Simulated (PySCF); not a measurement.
Constitutional and geometric isomers with formula H8OSi3. Isolated molecules, 0 K electronic values unless said otherwise. One relaxed conformer stands for each flexible species; it need not be the lowest. Strings in code marks are SMILES.

These are B3LYP-D3(BJ)/def2-TZVP // PBE0-D3(BJ)/def2-TZVP run with PySCF 2.14.0 values and carry that method's errors. All candidates: neutral, multiplicity 1. B3LYP has the VWN-RPA correlation part, as in Gaussian. Delta-SCF ions had no search for a lower state. 

- HOMO = -7.43 eV
- vertical ionisation energy (Delta-SCF) = 9.43 eV
- LUMO = -0.96 eV

Which member has these values?
A) `O[SiH]([SiH3])[SiH3]` (H–O–Si–Si torsion 57°)
B) `O[SiH2][SiH2][SiH3]` (H–O–Si–Si torsion 178°, O–Si–Si–Si torsion 51°)
C) `[SiH3]O[SiH2][SiH3]` (Si–O–Si–Si torsion 9°)

A, `O[SiH]([SiH3])[SiH3]` (H–O–Si–Si torsion 57°). The others give `O[SiH2][SiH2][SiH3]` (H–O–Si–Si torsion 178°, O–Si–Si–Si torsion 51°): -7.64 eV, 9.65 eV, -0.74 eV; `[SiH3]O[SiH2][SiH3]` (Si–O–Si–Si torsion 9°): -7.80 eV, 9.88 eV, -0.77 eV
